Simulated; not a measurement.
A set of 12 reactions (ligand exchange), with CCSD(T)/CBS values in kJ/mol:

```json
{"reaction": "`FB(Cl)CCl` + H₂S → `FB(S)Cl` + `CCl`", "ΔE": "-65.4"}
{"reaction": "`BBO[SiH](C)F` + H₂S → `C[SiH](F)S` + `BBO`", "ΔE": "43.1"}
{"reaction": "`F[B]([AlH2])[SiH3]` + `[SiH3][SeH]` → `[AlH2][Se][SiH3]` + `FB[SiH3]`", "ΔE": "-176.4"}
{"reaction": "`FBN[SiH3]` + `O[SiH3]` → `FBO[SiH3]` + `N[SiH3]`", "ΔE": "-17.0"}
{"reaction": "`C[NH][Al]([CH3])[Cl]` + `O[SiH3]` → `[CH3][Al]([Cl])[O][SiH3]` + CH₃NH₂", "ΔE": "-69.5"}
{"reaction": "`O[Si](F)(F)[SiH3]` + H–F → `F[Si](F)(F)[SiH3]` + H₂O", "ΔE": "-37.3"}
{"reaction": "`[Cl][Al]([Cl])[GeH3]` + NH₃ → `[NH2][Al]([Cl])[Cl]` + GeH₄", "ΔE": "-59.9"}
{"reaction": "`CB(Cl)Cl` + H₂Se → `ClB(Cl)[SeH]` + CH₄", "ΔE": "-57.4"}
{"reaction": "`N[SiH2]C1=CS1` + HCl → `Cl[SiH2]C1=CS1` + NH₃", "ΔE": "-42.3"}
{"reaction": "`O=CO[SiH2]CO` + `O[SiH3]` → `OC[SiH2]O[SiH3]` + `O=CO`", "ΔE": "-28.2"}
{"reaction": "`[SiH3][SiH2][BH][GeH3]` + `OBF` → `FB[O][GeH3]` + `B[SiH2][SiH3]`", "ΔE": "-18.4"}
{"reaction": "`C#[C][GeH2][CH2]Cl` + NH₃ → `C#[C][GeH2][NH2]` + `CCl`", "ΔE": "-20.6"}
```

Gas-phase electronic energies from the program, PBE0-D4/def2-TZVP geometries. CCSD(T)/CBS adds triple-zeta CCSD(T) − MP2 to the extrapolated MP2 energy (def2 sets, frozen cores). This one scheme is used for every species. DFT in def2-TZVPP. B3LYP here is the variant with VWN-RPA as its local correlation; programs differ in this. For Ge, Se outer-core shells are correlated without core-valence functions, which leaves a few kJ/mol of doubt a bond. Scalar relativity is left out up to krypton. Each species was taken in one conformer, which may not be the lowest.

(1) Give the mean, mean absolute and largest difference (level minus CCSD(T)/CBS, kJ/mol) for: PBE-D4, r2SCAN-D4, PBE0-D4, B3LYP-D4, ωB97X-V, r2SCAN, B3LYP, HF/def2-TZVPP, SCS-MP2/def2-TZVPP, CCSD/def2-TZVPP, CCSD(T)/def2-TZVPP, MP2/def2-QZVPP, MP2/CBS(def2), CCSD/CBS(def2). (An estimate is asked.)

The largest T1 diagnostic in the set is 0.016, for `O=CO` (customary mark 0.02).

CCSD(T)/CBS is a level of theory with its own doubt, and the functionals carry their triple-zeta basis error, so these figures describe this set and don't rank the functionals.

Answers

(1) The calculation gave: 
```json
{"level": "PBE-D4", "mean": "2.3", "mean absolute": "7.1", "largest": "-17.3"}
{"level": "r2SCAN-D4", "mean": "-1.5", "mean absolute": "2.4", "largest": "-5.6"}
{"level": "PBE0-D4", "mean": "1.0", "mean absolute": "4.6", "largest": "-11.6"}
{"level": "B3LYP-D4", "mean": "-0.5", "mean absolute": "2.3", "largest": "7.9"}
{"level": "ωB97X-V", "mean": "-0.7", "mean absolute": "3.0", "largest": "-8.4"}
{"level": "r2SCAN", "mean": "-1.8", "mean absolute": "2.5", "largest": "-6.2"}
{"level": "B3LYP", "mean": "-1.3", "mean absolute": "4.2", "largest": "10.6"}
{"level": "HF/def2-TZVPP", "mean": "-6.1", "mean absolute": "12.0", "largest": "-33.8"}
{"level": "SCS-MP2/def2-TZVPP", "mean": "-3.3", "mean absolute": "4.1", "largest": "-16.2"}
{"level": "CCSD/def2-TZVPP", "mean": "-0.2", "mean absolute": "3.6", "largest": "-7.9"}
{"level": "CCSD(T)/def2-TZVPP", "mean": "0.1", "mean absolute": "2.0", "largest": "-4.9"}
{"level": "MP2/def2-QZVPP", "mean": "-3.1", "mean absolute": "3.4", "largest": "-12.4"}
{"level": "MP2/CBS(def2)", "mean": "-3.0", "mean absolute": "3.8", "largest": "-13.8"}
{"level": "CCSD/CBS(def2)", "mean": "-0.3", "mean absolute": "1.7", "largest": "3.6"}
```

Wall-clock times of runs on species here (2 to 13 atoms): PBE-D4/def2-TZVPP single point (42 runs), 0.2 to 4 s each on 2 to 4 threads; r2SCAN-D4/def2-TZVPP single point (42 runs), 0.45 to 8.5 s each on 2 to 4 threads; wB97X-V/def2-TZVPP single point (42 runs), 0.4 to 14 s each on 2 to 4 threads; CCSD(T)/def2-QZVPP single point (13 runs), 0.75 s to 8 min each on 2 to 4 threads, plus one NVIDIA H100 GPU for one of the runs; MP2/def2-QZVPP single point (29 runs), 4.3 to 48 s each on 2 to 4 threads; PBE0-D4/def2-TZVP vibrational analysis (37 runs), 0.8 s to 3.8 min each on 2 to 4 threads, plus one NVIDIA H100 GPU for one of the runs. They ran on various AMD EPYC, Arm Neoverse and Intel Xeon processors (where recorded). Some hosts and some GPUs were shared with other jobs. The program was a development build.
